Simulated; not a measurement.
nido-2,3-C2B4H8 (SiH3 for H, site b on B) (C₂H₁₀B₄Si), 17 atoms. Hardware: 4 threads of Arm Neoverse V1 on a shared host.

Correlated methods freeze 11 core orbitals.

Q: How many basis functions does each of these runs have, and roughly what does it cost? LDA (SPW92)/def2-TZVP, charge 0 singlet, energy, from earlier orbitals; CCSD(T)/def2-SVP, charge 0 singlet, energy, from earlier orbitals; CAM-B3LYP-D4/def2-TZVP, charge 0 singlet, energy, from earlier orbitals; PBE-D4/def2-SVP, charge 0 singlet, relaxation, 5 steps; PBE0-D4/def2-TZVP, charge 0 singlet, energy, from earlier orbitals; MP2/def2-TZVP, charge 0 singlet, energy, from earlier orbitals; PBE0-D4/def2-SVP, charge 0 singlet, energy, from earlier orbitals; r2SCAN-D4/def2-TZVP, charge 0 singlet, energy, from earlier orbitals; PBE-D4/def2-SVP, charge 0 singlet, energy, from earlier orbitals; PBE-QIDH/def2-TZVP, charge 0 singlet, energy, from earlier orbitals; PBE-D4/def2-TZVP, charge 0 singlet, energy and forces, from earlier orbitals.

A: Other jobs shared the machine, so times can vary by a factor of up to 3. A dash marks memory too small to be measured apart from the calling script's.

| run | functions | fitting or Cholesky vectors | wall time | peak host memory (GiB) |
| --- | --- | --- | --- | --- |
| PBE-D4/def2-SVP, charge 0 singlet, energy, from earlier orbitals | 152 | 1708 | 1.8 s | – |
| PBE0-D4/def2-SVP, charge 0 singlet, energy, from earlier orbitals | 152 | 1708 | 2.3 s | – |
| LDA (SPW92)/def2-TZVP, charge 0 singlet, energy, from earlier orbitals | 283 | 1728 | 2.5 s | – |
| PBE-D4/def2-TZVP, charge 0 singlet, energy and forces, from earlier orbitals | 283 | 1728 | 4.9 s | – |
| MP2/def2-TZVP, charge 0 singlet, energy, from earlier orbitals | 283 | 1874 | 6 s | 0.93 |
| CAM-B3LYP-D4/def2-TZVP, charge 0 singlet, energy, from earlier orbitals | 283 | 1737 | 6.5 s | 1.1 |
| PBE0-D4/def2-TZVP, charge 0 singlet, energy, from earlier orbitals | 283 | 1744 | 6.5 s | 0.88 |
| r2SCAN-D4/def2-TZVP, charge 0 singlet, energy, from earlier orbitals | 283 | 1728 | 8 s | – |
| PBE-D4/def2-SVP, charge 0 singlet, relaxation, 5 steps | 152 | 1708 | 8.5 s | – |
| PBE-QIDH/def2-TZVP, charge 0 singlet, energy, from earlier orbitals | 283 | 1874 | 11 s | 0.99 |
| CCSD(T)/def2-SVP, charge 0 singlet, energy, from earlier orbitals | 152 | 1547 | 28 s | 1.3 |
